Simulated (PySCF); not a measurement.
**Basis-set dependence of excited states**

Species: C2H7FOSi2.
SMILES: `F/C=C\[SiH2]O[SiH3]`

TDDFT with PBE0 (PySCF), vertical singlets, core orbitals frozen in the response, spherical d and f functions. The structure is a single PBE0-D3(BJ)/def2-SVP conformer in the gas phase; no vibrational or solvent corrections.

Task: How do the low singlets change with the basis? Take 6-31G*, def2-SVP, 6-31+G*, def2-SVPD, aug-cc-pVDZ and def2-TZVP.

Result: 

```
      basis  functions  diffuse  S1 (eV)  S2 (eV)  S3 (eV)  S4 (eV)  S5 (eV)  LUMO (eV)  α (au)
     6-31G*        106       no     6.73     6.98     7.22     7.39     7.47      -0.12    64.5
   def2-SVP        127       no     6.84     6.90     7.20     7.42     7.58      -0.38    69.2
    6-31+G*        130      yes     6.49     6.82     6.82     6.95     7.15      -0.55    74.1
  def2-SVPD        190      yes     6.59     6.76     6.92     7.17     7.20      -0.63    81.2
aug-cc-pVDZ        209      yes     6.44     6.64     6.70     6.82     7.04      -0.62    82.9
  def2-TZVP        240       no     6.57     6.78     6.93     7.20     7.26      -0.57    77.3
```

States are compared by their number. Against the largest diffuse basis here (aug-cc-pVDZ, itself not a converged limit), sets without diffuse functions differ by up to 0.40 eV in S1 and 0.54 eV in S5; the smaller diffuse sets differ by up to 0.16 and 0.16 eV. State by state, the largest deviation of a set without diffuse functions is S1 0.40, S2 0.33, S3 0.52, S4 0.60, S5 0.54 eV. The same number needn't mean the same state in each row. Against aug-cc-pVDZ the polarisability deviates by -22% in 6-31G*, -17% in def2-SVP, -11% in 6-31+G*, -2% in def2-SVPD, -7% in def2-TZVP. A single + in a Pople set puts diffuse functions on heavy atoms only.

Wall times with 13 atoms in the input: TDDFT PBE0/6-31G*, 7.3 s; TDDFT PBE0/def2-SVP, 9.4 s; TDDFT PBE0/6-31+G*, 11 s; TDDFT PBE0/aug-cc-pVDZ, 21 s; TDDFT PBE0/def2-TZVP, 24 s; TDDFT PBE0/def2-SVPD, 98 s. They ran on one thread of Intel Xeon 6975P-C. This isn't a like-for-like benchmark. The hosts were shared, so the times are rough.
